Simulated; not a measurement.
## A geometry optimisation of C2H5BClGa with PBE-D3(BJ)/def2-SVP

The starting geometry of this gas-phase singlet was optimised with GFN2-xTB.

```xyz
10

C     0.5587    0.7498   -1.0421
C     0.2401   -0.4053   -0.0880
B    -0.7991    0.8273   -0.2910
Cl   -0.8723    1.9467    1.2288
Ga   -1.2243   -0.1836    2.1947
H    -1.8624    0.6879   -0.7773
H     0.5864    0.4936   -2.0929
H     1.4103    1.3561   -0.7630
H     0.0874   -1.3703   -0.5648
H     0.9716   -0.4801    0.7258
```

**Question.** Predict what becomes of its bonds when it is optimised with PBE-D3(BJ)/def2-SVP.

**Answer.** A new bond forms, giving a structure with Cl4 bridging Ga5 and B3, given below by its coordinates. Distances that change by over a tenth: Cl4–Ga5 (2.37 → 2.66 Å). Contacts that close: B3–Ga5 (2.72 → 2.33 Å).

The energy falls by 0.41 eV over 10 steps:

| step | E − E(last) (eV) |
| --- | --- |
| 1 | 0.414 |
| 2 | 0.152 |
| 3 | 0.051 |
| 4 | 0.022 |
| 5 | 0.005 |
| 6 | 0.001 |
| 7 | 0.000 |
| 8 | 0.000 |
| 9 | 0.000 |
| 10 | 0.000 |

Final geometry (Å):

```
atom    x (Å)    y (Å)    z (Å)
   C   0.5428   0.7156  -1.0544
   C   0.3434  -0.3768  -0.0018
   B  -0.7328   0.8994  -0.1747
  Cl  -0.7153   2.1096   1.2896
  Ga  -1.4930  -0.4196   1.5900
   H  -1.8762   0.6713  -0.5641
   H   0.4324   0.3945  -2.1018
   H   1.3904   1.3986  -0.8864
   H   0.1196  -1.3887  -0.3861
   H   1.0850  -0.3818   0.8198
```

Frequencies at the end are all real (lowest 105 cm⁻¹). Run with an electronic-structure code, 20 s on 2 threads of Arm Neoverse V1, on a shared host.
